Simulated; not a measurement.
Reactions of CH$_{4}$O$_{2}$, SMILES `OCO`.

Computed with an electronic-structure code on PBE0-D4/def2-TZVP structures; ΔE is electronic, products minus reactants. CCSD(T)/CBS is the MP2 limit (def2-TZVPP, def2-QZVPP) plus CCSD(T) − MP2 in def2-TZVPP, frozen cores. This one scheme is used for every species. DFT in def2-TZVPP. Elements past krypton have def2 core potentials. For In outer-core shells are correlated without core-valence functions, which leaves a few kJ/mol of doubt a bond. One conformer a species, not always the lowest. Close contacts that the SMILES don't draw, and that count in the energies: B···O 1.69 Å in `OCBBCl`.

```
                                          reaction  r2SCAN-D4 (eV)  MP2/CBS(def2) (eV)  PBE-D4 (eV)  HF/CBS(def2) (eV)
                   `OCO` + `BBCl` → `OCBBCl` + H₂O           -0.49               -0.59        -0.56               0.11
`OCO` + `[F][InH][F]` → `O[CH2][In]([F])[F]` + H₂O           -0.17               -0.30        -0.25               0.25
                     `OCO` + `NBF` → `OCNBF` + H₂O            0.08               -0.03         0.07               0.13
                     `OCO` + `CBO` → `CBOCO` + H₂O            0.06                0.00         0.06               0.07
```

**Question.** Give the CCSD(T)/CBS values in the same order. (Best estimate.)

**Answer.** The program gave: -0.50, -0.20, 0.00, 0.01 eV.

Largest T1 diagnostic: 0.017, for `[F][InH][F]`.

Wall-clock times of runs on species here (3 to 12 atoms): PBE-D4/def2-TZVPP single point (10 runs), 0.25 to 2.7 s each on 2 to 4 threads; PBE0-D4/def2-TZVP vibrational analysis (7 runs), 0.8 s to 2.1 min each on 2 to 4 threads, plus one NVIDIA H100 GPU for one of the runs. They ran on various AMD EPYC and Arm Neoverse processors (where recorded). Some hosts and some GPUs were shared, and the program was a development build.
